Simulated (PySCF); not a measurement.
Isomers of CH9NOSi2 and their computed core-level spectra.

The calculation used PySCF, delta-SCF UKS SCAN, pcX-2 on the ionised atom, pcseg-1 elsewhere, spin-free X2C. Geometries: GFN2-xTB; isolated species, one conformer each.

Line lists (1s up to Mg, 2p3/2 beyond; areas count atoms within a level, one atom standing for each set equivalent by bonding):
1. C 1s: 289.94 eV; N 1s: 404.54 eV; O 1s: 537.54 eV; Si 2p3/2: 107.03 (area 1), 107.20 (area 1) eV
2. C 1s: 292.34 eV; N 1s: 404.52 eV; O 1s: 537.87 eV; Si 2p3/2: 106.17 (area 1), 106.89 (area 1) eV
3. C 1s: 292.49 eV; N 1s: 403.93 eV; O 1s: 538.11 eV; Si 2p3/2: 106.89 (area 1), 107.20 (area 1) eV
4. C 1s: 291.69 eV; N 1s: 403.94 eV; O 1s: 538.57 eV; Si 2p3/2: 106.87 (area 1), 107.22 (area 1) eV
5. C 1s: 291.64 eV; N 1s: 404.34 eV; O 1s: 537.70 eV; Si 2p3/2: 107.17 (area 1), 107.29 (area 1) eV

Structures:
A. `CO[Si@H](N)[SiH3]`
B. `CO[SiH2]N[SiH3]`
C. `C[Si@H](N)O[SiH3]`
D. `CN([SiH3])[SiH2]O`
E. `CN[SiH2]O[SiH3]`

Problem. Match each list to its structure.

Solution. 
- 1 = C: another candidate has the same counts of sites, so positions decide. C 1s: 289.94 Si-methyl carbon; N 1s: 404.54 silicon-bound nitrogen; O 1s: 537.54 siloxane oxygen; Si 2p3/2: 107.03 oxygen-bound silicon, 107.20 oxygen-bound silicon.
- 2 = A: another candidate has the same counts of sites, so positions decide. C 1s: 292.34 methoxy carbon; N 1s: 404.52 silicon-bound nitrogen; O 1s: 537.87 silyl ether oxygen; Si 2p3/2: 106.17 SiH3 silicon, 106.89 oxygen-bound silicon.
- 3 = B: another candidate has the same counts of sites, so positions decide. C 1s: 292.49 methoxy carbon; N 1s: 403.93 nitrogen bridging silicon atoms; O 1s: 538.11 silyl ether oxygen; Si 2p3/2: 106.89 SiH3 silicon, 107.20 oxygen-bound silicon.
- 4 = D: another candidate has the same counts of sites, so positions decide. C 1s: 291.69 N-methyl carbon; N 1s: 403.94 nitrogen bridging silicon atoms; O 1s: 538.57 silanol oxygen; Si 2p3/2: 106.87 SiH3 silicon, 107.22 oxygen-bound silicon.
- 5 = E: another candidate has the same counts of sites, so positions decide. C 1s: 291.64 N-methyl carbon; N 1s: 404.34 silicon-bound nitrogen; O 1s: 537.70 siloxane oxygen; Si 2p3/2: 107.17 oxygen-bound silicon, 107.29 oxygen-bound silicon.

Spin–orbit and ligand-field terms were added within each 2p shell after the spin-free SCF.

Run times: 5 timed runs behind this (inputs of 14 atoms) took 64 to 68 s of wall time each (median 65 s), on one thread of Arm Neoverse V1 (where recorded). Some hosts were shared with other jobs.
